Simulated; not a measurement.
The input:
Input:
```yaml
crystal:
  periodic: [false, false, false]
  atoms:
    - {symbol: Se, position_ang: [-0.00668011, -0.43304032, 0.90174190]}
    - {symbol: Br, position_ang: [0.78051113, 1.07269192, -0.63526135]}
    - {symbol: O, position_ang: [-0.87917008, -1.56509563, -0.18300908]}
    - {symbol: C, position_ang: [-2.12089525, -1.17087594, -0.72158899]}
    - {symbol: H, position_ang: [-2.01280360, -0.30329506, -1.38022657]}
    - {symbol: H, position_ang: [-2.46396589, -2.02332629, -1.30816783]}
    - {symbol: H, position_ang: [-2.85526416, -0.94820428, 0.05692358]}
basis:
  gaussian:
    orbitals: def2-SV_P_.json
hamiltonian:
  xc: pbe
```
The basis file holds def2-SV(P) in the JSON format of the Basis Set Exchange.

Problem. Predict the total energy from PBE/def2-SV(P).

Solution. -5089.246290 Ha

Problem. What is the computed number of basis functions (PBE/def2-SV(P))?

Solution. 98
